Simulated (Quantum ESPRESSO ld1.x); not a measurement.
Question: Excited configurations of U3+: one electron is placed in a higher orbital outside [Rn] 5f2. The ground configuration is [Rn] 5f3. Method: scalar-relativistic Kohn-Sham, PW91, spin-unpolarised, spherical densities, point nucleus; computed with ld1.x of Quantum ESPRESSO 7.5. Excitation = E - E(ground); binding = E(ion) - E, where the ion is the core of charge +4; n* = 4/sqrt(2 binding) in atomic units, and the quantum defect is n - n*.

| outer orbital | excitation (eV) | binding (eV) | n* | quantum defect | eigenvalue (eV) | <r> (bohr) |
|---|---|---|---|---|---|---|
| 6d | 4.540 | 28.204 | 2.778 | 3.222 | -23.740 | 2.476 |
| 6f | 19.245 | 13.499 | 4.016 | 1.984 | -11.293 | 4.664 |
| 7s | 5.637 | 27.107 | 2.834 | 4.166 | -23.714 | 3.186 |
| 7p | 11.906 | 20.838 | 3.232 | 3.768 | -18.172 | 3.888 |
| 7d | 18.326 | 14.417 | 3.886 | 3.114 | -12.587 | 5.205 |

Estimate the row for 7f.

Answer: excitation (eV) 23.857; binding (eV) 8.886; n* 4.950; quantum defect 2.050; eigenvalue (eV) -7.742; <r> (bohr) 7.995. The Delta-SCF ionisation energy is 32.744 eV (NIST Atomic Spectra Database: 37 eV, measured). Self-interaction in the functional shifts the binding energies and quantum defects, so they are the method's values and not measured ones. Spin polarisation and multiplet splitting are left out, so open shells lie too high by an amount that depends on their filling. Spin-orbit splitting is averaged out at the scalar-relativistic level.

Beside tabulated values, note that spin-unpolarised runs miss the spin-polarisation part of the exchange energy of open shells, and scalar-relativistic runs lack spin-orbit coupling.

Run times: 8 timed runs behind this needed 0.91 to 1.6 s of wall time each (median 1.3 s), on one thread (processor not recorded).
